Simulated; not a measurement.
[closo-2-(vinyl)B5H4]2- (C2H7B5²⁻), relaxed as a singlet with RKS B3LYP-D4/def2-SVPD, starting from the GFN2-xTB geometry. Force threshold 0.02 eV/Å.

A multiply charged anion in the gas phase is held together partly by the finite basis. The highest occupied level of the charge -2 singlet lies above zero (up to 4.00 eV). The electron is either unbound and held by the finite basis, or the level is raised by self-interaction error.

Start:

```xyz
14

B    -0.071   -0.119   -0.016
B     1.700    0.050    0.498
B     1.231   -0.688   -0.883
B     0.529   -0.518    1.487
B     0.899   -1.660    0.384
C    -1.422    0.423   -0.450
C    -1.887    1.696   -0.677
H    -2.212   -0.340   -0.626
H    -1.257    2.575   -0.557
H    -2.917    1.926   -0.993
H     2.721    0.757    0.749
H     1.555   -0.763   -2.105
H     0.133   -0.419    2.686
H     0.997   -2.921    0.503
```

```
step  energy (eV)  largest force component (eV/Å)  SCF passes
   1   -5563.2391                           2.140          20
   2   -5563.4509                           0.808          20
   3   -5563.4838                           0.063          21
   4   -5563.4839                           0.054          22
   5   -5563.4845                           0.007          21
```

Force components are those of the run's own axes.

End:

```csv
atom,x (Å),y (Å),z (Å)
B1,-0.053,-0.143,-0.006
B2,1.682,0.037,0.494
B3,1.234,-0.695,-0.953
B4,0.495,-0.516,1.550
B5,0.918,-1.648,0.389
C6,-1.417,0.428,-0.449
C7,-1.870,1.699,-0.673
H8,-2.179,-0.356,-0.618
H9,-1.216,2.571,-0.542
H10,-2.900,1.910,-0.992
H11,2.656,0.748,0.730
H12,1.536,-0.757,-2.130
H13,0.108,-0.410,2.698
H14,1.005,-2.868,0.501
```

By distances, no bond broke or formed. The bond that changes most is B4–H13, from 1.27 to 1.22 Å (atoms count from 1).

No frequencies were taken in this run, so the end may be a saddle point.

It took 17 s on 4 threads of Arm Neoverse V1 on a shared host.
